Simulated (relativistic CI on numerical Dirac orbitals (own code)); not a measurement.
# Og7+: q coefficients and field-shift factors

Method of calculation: Dirac-Coulomb-Breit CI, KLI orbitals optimised for each configuration, derivatives by finite differences, unscaled Slater integrals, QED left out (own radial code, finite nucleus).

Configurations in the expansion (outside the closed core [Rn] 5f14): 6d¹⁰7s, 6d⁹7s², 6d¹⁰7p, 6d¹⁰7d, 6d⁹7s6f, 6d⁸7s7p², 6d⁸7s²7p, 6d⁹7s7p. Levels of other configurations are missing.

With x = (α/α₀)² − 1 an excitation energy changes as ω = ω₀ + qx; K = 2q/ω₀ is the relative enhancement. Terms are leading LS components, so labels can repeat. The field-shift factor is F = δν/δ⟨r²⟩ for the transition from the lowest level.

Lowest level 6d¹⁰7s ²S1/2.

```csv
Level,ω₀ (cm⁻¹),q (cm⁻¹),F (GHz/fm²)
6d⁹7s² ²D5/2,89284,-437200,4120
6d¹⁰7p ²P°1/2,120145,50690,-2740
6d⁹7s² ²D3/2,144449,-396200,4260
6d⁹7s7p ⁴P°5/2,188462,-385600,1270
6d⁹7s7p ⁴F°7/2,203580,-378400,1270
6d⁹7s7p ²P°3/2,206414,-365500,1170
6d⁹7s7p ²F°5/2,207559,-371400,1210
6d⁹7s7p ⁴F°3/2,245168,-332700,1370
6d¹⁰7p ²P°3/2,254645,247500,-3210
6d⁹7s7p ²F°5/2,261118,-362800,1580
6d⁹7s7p ²P°3/2,266856,-298800,1330
6d⁹7s7p ⁴D°1/2,268874,-315500,1320
6d⁸7s²7p ⁴D°7/2,282738,-813500,5320
6d⁸7s²7p ²G°9/2,289608,-821800,5400
6d⁸7s²7p ²P°3/2,298366,-749600,4800
6d⁸7s²7p ²F°5/2,300782,-775400,5030
6d⁸7s²7p ²P°1/2,320079,-772600,5070
6d⁹7s7p ⁴F°9/2,328295,-82530,267
6d⁹7s7p ²D°5/2,335233,-363500,2150
6d⁸7s²7p ⁴G°7/2,338625,-510700,4070
6d⁹7s7p ⁴P°3/2,341397,-140300,407
6d⁹7s7p ⁴D°7/2,341913,-366100,1810
6d⁸7s²7p ⁴F°5/2,342250,-493800,3580
```

At this charge configurations can still be misplaced by up to about 7 % of their energy. Levels and lines within the n = 5 or 6 shells can be off by up to 10 % or somewhat more, and those that change n by about 2 %, since core polarisation is missing.

Problem. Which transition from the lowest level has the largest |K|?

Solution. 6d⁹7s² ²D5/2 at 89284 cm⁻¹, K = -9.79.
